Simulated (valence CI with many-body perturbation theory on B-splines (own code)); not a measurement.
Hyperfine factors and g values of Hs CIV

Computed by valence CI with perturbative core correlation (CI+MBPT): three valence electrons over a frozen Dirac-Fock core [He], a basis of 11 s, 11 p, 10 d, 8 f, 5 g, 2 h functions for each j, with the one-electron correlation potential Σ1, the two-electron term Σ2, the three-electron term Σ3, Breit, model QED; selected CI, second order for the rest, scaled by the run's own slope (own B-spline code, finite nucleus).

The last digits are not significant, and no measured levels were compared; by estimate large intervals hold to a few tenths of a per cent, small ones and those within an open d or f shell to about a per cent.

A/g_I is the dipole constant over the nuclear g factor μ/I (μ in nuclear magnetons, uniformly magnetised nucleus), B/Q the quadrupole constant per barn. Both hold the static response of the core; the bare values leave it out. Large factors of s and p1/2 electrons are usually good to 5 to 10 %; those of open d and f shells near neutrality can be off by tens of per cent, and small factors of p3/2, d and f electrons come from cancelling terms and can be off by a factor of two or in sign, in half-filled shells by more. B is blank for J = 1/2, where it vanishes, and for nearly pure S terms. Energies count from the lowest level.

Levels are named by their leading jj configuration (3d3/2^4 stands for four electrons in 3d with j = 3/2), which in mixed levels can hold well under half, so a name can repeat and another be missing. Letters in brackets count levels of one name in rising energy.

```
                     Level  E (eV)      g  A/g_I (MHz)  A/g_I bare  B/Q (MHz/b)  B/Q bare
        (2s^2 2p1/2) J=1/2       0  0.537     7.90e+07    7.88e+07                       
        (2s 2p1/2^2) J=1/2     515  1.896     1.99e+08    1.97e+08                       
        (2s^2 2p3/2) J=3/2    9344  1.252      3020000     3070000      6590000   6600000
(2s 2p1/2 2p3/2) J=3/2 [a]    9687  1.565     4.16e+07    4.12e+07      5090000   5100000
    (2s 2p1/2 2p3/2) J=5/2    9725  1.237     5.76e+07    5.72e+07      6230000   6230000
(2s 2p1/2 2p3/2) J=3/2 [b]    9867  0.928       756000     1040000      3040000   3040000
    (2s 2p1/2 2p3/2) J=1/2    9872  1.274    -8.81e+07   -8.72e+07                       
     (2p1/2^2 2p3/2) J=3/2   10385  1.256      2840000     2990000      6460000   6470000
        (2s 2p3/2^2) J=5/2   19060  1.374     4.26e+07    4.23e+07       341000    341000
        (2s 2p3/2^2) J=1/2   19254  1.868     2.01e+08    1.99e+08                       
        (2s 2p3/2^2) J=3/2   19256  1.127    -3.67e+07   -3.61e+07      -282000   -282000
     (2p1/2 2p3/2^2) J=3/2   19633  1.396    -1.25e+07   -1.22e+07       140000    140000
     (2p1/2 2p3/2^2) J=5/2   19646  1.109     1.82e+07    1.83e+07        -9800     -9810
     (2p1/2 2p3/2^2) J=1/2   19757  0.537     7.95e+07    7.93e+07                       
           (2s^2 3s) J=1/2   27843  1.949     5.91e+07    5.87e+07                       
        (2s^2 3p1/2) J=1/2   27997  0.621     2.47e+07    2.46e+07                       
   (2s 2p1/2 3s) J=1/2 [a]   28166  2.340     1.22e+08    1.21e+08                       
       (2s 2p1/2 3s) J=3/2   28197  1.458     1.13e+08    1.12e+08      -225000   -225000
   (2s 2p1/2 3s) J=1/2 [b]   28270  0.566     1.03e+08    1.03e+08                       
(2s 2p1/2 3p1/2) J=1/2 [a]   28290  0.195     -2290000    -1840000                       
    (2s 2p1/2 3p1/2) J=3/2   28319  1.012     1.02e+08    1.01e+08      -214000   -214000
(2s 2p1/2 3p1/2) J=1/2 [b]   28431  1.830     2.04e+08    2.03e+08                       
        (2p1/2^2 3s) J=1/2   28762  1.952     5.83e+07    5.78e+07                       
     (2p1/2^2 3p1/2) J=1/2   28870  0.613     2.50e+07    2.50e+07                       
           (2p3/2^3) J=3/2   29081  1.249      2890000     3030000     -6650000  -6650000
        (2s^2 3p3/2) J=3/2   30760  1.298       961000      986000      2210000   2220000
        (2s^2 3d3/2) J=3/2   30846  0.764       612000      613000       436000    438000
(2s 2p1/2 3p3/2) J=3/2 [a]   31081  1.381      8970000     8890000      2180000   2180000
    (2s 2p1/2 3p3/2) J=5/2   31115  1.263     5.66e+07    5.62e+07      1980000   1980000
(2s 2p1/2 3p3/2) J=3/2 [b]   31127  1.190     3.01e+07    2.99e+07       632000    633000
    (2s 2p1/2 3p3/2) J=1/2   31132  1.354    -9.19e+07   -9.12e+07                       
(2s 2p1/2 3d3/2) J=3/2 [a]   31153  0.586    -1.33e+07   -1.31e+07       415000    417000
    (2s 2p1/2 3d3/2) J=5/2   31188  0.945     5.64e+07    5.60e+07       221000    222000
(2s 2p1/2 3d3/2) J=3/2 [b]   31208  1.064     5.15e+07    5.10e+07       262000    263000
    (2s 2p1/2 3d3/2) J=1/2   31215  0.464    -9.26e+07   -9.19e+07                       
        (2s^2 3d5/2) J=5/2   31440  1.167       261000      260000       424000    426000
     (2p1/2^2 3p3/2) J=3/2   31653  1.294        91000      135000      2150000   2150000
     (2p1/2^2 3d3/2) J=3/2   31721  0.763       530000      528000       415000    417000
(2s 2p1/2 3d5/2) J=5/2 [a]   31751  1.279     1.13e+07    1.11e+07       414000    415000
    (2s 2p1/2 3d5/2) J=7/2   31785  1.180     4.03e+07    4.00e+07       188000    190000
```

Cost: the calculation behind this took 88 s (wall time) on one thread of Arm Neoverse V1. The host was shared with other jobs, which can slow a run.
